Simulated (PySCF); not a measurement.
Here is a job for PySCF.
```python
from pyscf import gto, scf

mol = gto.Mole()
mol.atom = '''
    C     2.06410916    0.40881211    0.13839730
    O     1.12850925   -0.65834786   -0.38804393
    C    -0.24767596   -0.22303228   -0.72241394
    C    -1.12683203   -0.12791967    0.81812377
    O    -2.36796576    0.35687224    0.38324803
    H     1.87273084    1.24147347   -0.83673636
    H     1.67333245    0.85063662    0.97862661
    H     2.95733406    0.02457097    0.14283227
    H    -0.68560062   -1.04293832   -1.10342955
    H    -0.13173511    0.52435321   -1.14113215
    H    -0.84341909   -1.04995967    1.17591981
    H    -0.60841736    0.84605326    1.17795661
'''
mol.basis = 'sto-3g'
mol.spin = 1
mol.verbose = 4
mol.build()

mf = scf.UHF(mol)
mf.kernel()
g = mf.nuc_grad_method()
grad = g.kernel()
```

Task: What does this run give for the nuclear repulsion energy, dipole moment, number of basis functions, total energy, <S^2>, Mulliken (on the basis functions themselves) charges in atom order?

Result: 
| Property | Result |
|---|---|
| nuclear repulsion energy | 176.2458 Eh |
| dipole moment | 1.20 D |
| number of basis functions | 32 |
| total energy | -263.741665 Ha |
| <S^2> | 0.780 |
| Mulliken (on the basis functions themselves) charges in atom order | C1 -0.09, O2 -0.24, C3 -0.09, C4 -0.03, O5 -0.12, H6 0.03, H7 0.08, H8 0.10, H9 0.10, H10 0.10, H11 0.09, H12 0.06 |

These values belong to the state on which the SCF converged, which isn't shown to be the lowest.
